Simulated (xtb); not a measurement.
xtb input (GFN2-xTB):

```bash
xtb mol.xyz --gfn 2 --ohess tight --chrg 0 --uhf 1
```
mol.xyz:
```
10

C      1.63551456    -0.56691001    -0.21737957
Ge    -0.02566569     0.38146988     0.22457874
C     -1.54934886    -0.71389288    -0.41839878
H      1.71788084    -0.84619330    -1.23128726
H      1.67766072    -1.55444047     0.33340643
H      2.51445438     0.00862464     0.11569062
H     -0.06548498     1.71221980    -0.56665518
H     -1.49673704    -0.88911593    -1.45882618
H     -1.62565236    -1.71203261     0.12825589
H     -2.47947352    -0.15967293    -0.20089220
```

End of the output:

```
optimized geometry written to: xtbopt.xyz

           -------------------------------------------------
          | TOTAL ENERGY               -9.714295676505 Eh   |
          | TOTAL ENTHALPY             -9.631043902454 Eh   |
          | TOTAL FREE ENERGY          -9.667508750490 Eh   |
          | GRADIENT NORM               0.000267003079 Eh/α |
          | HOMO-LUMO GAP               5.920084140736 eV   |
           -------------------------------------------------

------------------------------------------------------------------------
------------------------------------------------------------------------
 total:
 SCF:
 ANC optimizer:
 analytical hessian:
```
